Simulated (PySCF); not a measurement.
**Correlation energy of Ds(97+) (darmstadtium, charge +97)**

[Ne] 3s2 3p1, 2P determinant. Computed with PySCF 2.14 in an uncontracted even-tempered set (16 s from 41 bohr⁻², ratio 2.5; 10 p from 54 bohr⁻², ratio 2.5; 4 d from 200 bohr⁻², ratio 2.7; 4 f from 300 bohr⁻², ratio 2.7), with no relativity, point nucleus. Frozen: 1s2; 11 electrons correlated; the 17 highest virtual orbitals of each spin left out.

| level | correlation energy (mhartree) |
| --- | --- |
| CCSD | -668.25 |
| (T) | -1.60 |
| CCSD(T) | -669.85 |

Diagnostics: T1 = 0.00051, D1 = 0.0021, largest double amplitude 0.084.

Problem. Is a single reference adequate?

Solution. Mostly. T1 lies below 0.03, but a double amplitude of this size points to a near-degeneracy that CCSD handles and MP2 describes poorly.

At this charge a non-relativistic calculation is a model, useful for the Z dependence of the correlation energy.
